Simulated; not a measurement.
These are the eigenvalues of the occupied orbitals of an atom or ion with whole-number occupations (hartree). Method: Dirac Kohn-Sham, XLYP, spin-unpolarised, spherical densities, finite nucleus; Fermi nuclear charge, rms radius of each element as measured or else 0.836 A^(1/3) + 0.57 fm; computed with a radial shooting solver on a logarithmic mesh with Libxc functionals.

1s1/2: -5357.660
2s1/2: -1038.186
2p1/2: -1006.127
2p3/2: -779.7428
3s1/2: -269.7005
3p1/2: -254.6316
3p3/2: -201.2112
3d3/2: -177.4797
3d5/2: -167.2966
4s1/2: -72.36656
4p1/2: -65.29760
4p3/2: -50.73174
4d3/2: -39.57506
4d5/2: -37.00445
4f5/2: -22.30054
4f7/2: -21.58220
5s1/2: -16.82331
5p1/2: -13.87572
5p3/2: -10.06847
5d3/2: -5.75525
5d5/2: -5.19460
6s1/2: -2.50140
6p1/2: -1.62467
6p3/2: -1.05438
5f5/2: -0.48274
5f7/2: -0.40407
7s1/2: -0.35939

Which element is it, and in what charge state? The configuration may be excited. Open shells, if any, fill j = l - 1/2 first.

Answer. Z = 101, mendelevium, charge +1: Md+ in [Rn] 5f13 7s1. The list shows which subshells hold electrons but not how many an open one holds; the 1s level, -5357.7 hartree, gives Z - s = 103.5 by -(Z - s)^2/2, which with screening and relativity narrows Z to a few neighbours, and the depths of the outer levels then fix element, charge and occupations together.

Time and hardware: the run behind this took 0.23 s (wall time) on one thread (processor not recorded).
